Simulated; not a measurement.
One composition, many first guesses: FH4O2Si2. Multiplicity 2 throughout.

A. [O][Si@](O)(F)[SiH3]
B. O[Si@@H](F)O[SiH2]
C. O[SiH](O)[SiH]F
D. O[Si](O)(F)[SiH2]

### Question
Which starts end as the molecule drawn (same bond graph) with B3LYP (VWN5)/def2-TZVP, unrestricted?

### Answer
B, C, D. The others end as: A → O[Si](F)O[SiH3].

|  | first stationary point | ΔE (kcal/mol) |
|---|---|---|
| A | minimum | 4.8 |
| B | minimum | 0.0 |
| C | minimum | 35.2 |
| D | minimum | 25.0 |

ΔE is the electronic energy of the final structure above the lowest one found. Bonds are judged by distance (1.2 times the sum of covalent radii, 1.32 for bridging hydrogen, 1.5 where pieces are held stiffly; atoms across a flat four-ring of two O, N, S or halogen bridges, and doubly bridged s-block atoms, are not joined). An optimiser finds the nearest stationary point, so a lower structure may exist. Each isomer stands in the conformation that its start led to.
